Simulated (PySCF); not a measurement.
A GIAO shielding run with PySCF (density fitting, non-relativistic, gas phase) on `[H][Ga]([H])([H])<-[O]=C(C)C`, C₃H₉GaO:

```
$ OMP_NUM_THREADS=1 python probes_run.py task.json out

{"job": {"kind": "nmr", "xc": "PBE0", "basis": {"default": "pcSseg-1", "Ga": "pcSseg-2"}}, "charge": 0, "multiplicity": 1}
Ga    -0.518021    -1.066636    -2.182248
O     -0.473414    -0.930745    -0.071670
C     -0.018344    -0.020072     0.611744
C     -0.072678    -0.118642     2.100166
C      0.592586     1.189133    -0.014748
H      0.944487    -0.030545     2.514389
H     -0.649074     0.730085     2.502860
H     -0.528473    -1.066803     2.408320
H     -0.140336     1.638772    -0.704495
H      1.436209     0.866388    -0.647271
H      0.931932     1.929190     0.719711
H      1.048161    -0.956954    -2.418362
H     -1.349768     0.257673    -2.454037
H     -1.222685    -2.464676    -2.321147
```

Hardware: 1 thread of an Intel Xeon, shared host. The job also computes population analyses, field gradients.

(1) How large is the calculation?

(2) How long does it take, and how much memory does it need?

(3) And these other runs on the same molecule and hardware: GIAO shielding at B3LYP/pcSseg-1 (pcSseg-2 on Ga); GIAO shielding at PBE/pcSseg-1 (pcSseg-2 on Ga); spin–spin coupling at PBE/pcJ-1 (pcSseg-1 on Ga)?

Answers

(1) 66 electrons, 176 basis functions and 884 auxiliary functions.

(2) 110 s of wall time, with 12 SCF cycles and 5 response iterations; peak memory 1 GiB. Times on a shared host scatter by some tens of per cent.

(3) B3LYP/pcSseg-1 (pcSseg-2 on Ga): 176 functions, 63 s; PBE/pcSseg-1 (pcSseg-2 on Ga): 176 functions, 100 s; PBE/pcJ-1 (pcSseg-1 on Ga): 239 functions, 100 s.
